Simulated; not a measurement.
Values are calculated unless marked as measured or tabulated.
The astatine ion At74+, 11 electrons, occupied as [Ne] 3s1.

Level of theory: scalar-relativistic Kohn-Sham, PBE, spin-polarised, spherical densities, finite nucleus; open shells are filled with parallel spins first (spin-orbit coupling, left out, can overturn this in heavy ions); Fermi nuclear charge, rms radius 5.5391 fm (a radial shooting solver on a logarithmic mesh with Libxc functionals).

Energy parts (Ry):
| part | energy |
|---|---|
| total | -30905.8956 |
| kinetic | 36878.3762 |
| electron-nucleus | -69522.7839 |
| Hartree | 2075.1120 |
| exchange-correlation | -336.5998 |

Orbitals (lengths in bohr, moments of r in powers of bohr; r(max) is where P^2 peaks; r(90%) holds 90 % of the orbital's charge):
orbital  occ.  eigenvalue (Ry)    r(max)  r(90%)  <1/r>      <r>
1s up       1        -7569.192  0.009299  0.0281  107.3  0.01528
1s down     1        -7568.789  0.009299  0.0281  107.3  0.01528
2s up       1        -1772.884   0.05395  0.0986  25.58  0.06346
2s down     1        -1772.415   0.05395  0.0985  25.58  0.06345
2p up       3        -1585.716   0.04510  0.0941  22.17  0.05781
2p down     3        -1585.288   0.04510  0.0941  22.17  0.05779
3s up       1        -732.2976    0.1451   0.222  10.36   0.1525
3s down     0        -730.2038    0.1450   0.222  10.38   0.1524
3p up       0        -677.7991    0.1437   0.224  9.383   0.1515
3p down     0        -675.7486    0.1436   0.224  9.396   0.1513
4s up       0        -394.9112    0.2857   0.397  5.543   0.2817

The highest occupied level is 3s up at -9963.4 eV. The spin density at the nucleus is 65761 e/bohr^3 (1s 197, 2s -24, 3s 65588). For comparison, the ionisation energy in NIST's Atomic Spectra Database is 9990 eV (theoretical). In exact Kohn-Sham theory the highest level is minus the ionisation energy, but local and semilocal functionals leave it too shallow, through self-interaction and a potential that decays too fast; potentials with the right tail come closer. Summed over all electrons, <r^2> = 0.06118 bohr^2, which gives a Langevin (diamagnetic) susceptibility term of -0.0485 x 10^-6 cm^3/mol. Spin moment in Bohr magnetons: 1. The density falls to 0.001 e/bohr^3 at r = 0.43 bohr.

Run time: the run behind this took 0.14 s (wall time) on one thread (processor not recorded).
